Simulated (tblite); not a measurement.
Computed with GFN2-xTB (tblite): harmonic, unscaled wavenumbers at the GFN2-xTB geometry, gas phase. Against measured fundamentals such values can be off by several per cent, at times by over 20. Modes of hydrogen on phosphorus and silicon can be 10 to 20 % off. One conformer each. Thermal functions are those of the rigid rotor and harmonic oscillator, without mixing of conformers.

Problem. Order these by their zero-point energy, highest first (kcal/mol).
A. `C=CCC1=C[C@@H](C=O)[SiH2]C1`
B. `O=CO[Si]1(O)SC=CS1`
C. `F[SiH2]N[C@@H]1CC[C@H]1C[SiH3]`
D. `COCC1=C[C@@]2([SiH3])C=C[C@@H]12`
E. `N#CC[C@@H]1CC[Si]1(P)P`
F. `C[Si@@H](C#N)C#CC#N`

Solution. C (110.8), A (107.1), D (105.6), E (90.4), B (45.6), F (44.7).

```
                          SMILES  atoms  mass (u)  symmetry number  modes under 300 cm⁻¹  ZPE (kcal/mol)  S translation (cal/(mol K))  S rotation  S vibration      S    Cp
  F[SiH2]N[C@@H]1CC[C@H]1C[SiH3]     23    163.06                1                     9           110.8                         43.8        32.5         67.2  143.5  71.4
     C=CCC1=C[C@@H](C=O)[SiH2]C1     22    152.07                1                     8           107.1                         43.6        32.0         63.4  139.0  67.5
COCC1=C[C@@]2([SiH3])C=C[C@@H]12     22    152.07                1                     8           105.6                         43.6        31.9         60.8  136.2  67.7
          N#CC[C@@H]1CC[Si]1(P)P     20    175.01                1                    10            90.4                         44.0        32.3         71.0  147.2  65.1
              O=CO[Si]1(O)SC=CS1     13    179.94                1                     8            45.6                         44.1        31.7         49.6  125.4  49.5
             C[Si@@H](C#N)C#CC#N     12    120.01                1                     8            44.7                         42.9        31.3         47.0  121.2  44.0
```

Entropies and Cp are for 500 K and 1 bar.

Cost: 6 timed runs behind this (GFN2-xTB harmonic vibrations; inputs of 12 to 23 atoms) needed 0.59 to 2.2 s of wall time each (median 1.1 s), on one thread of various Arm Neoverse processors. The hosts were shared with other jobs, which can slow a run.
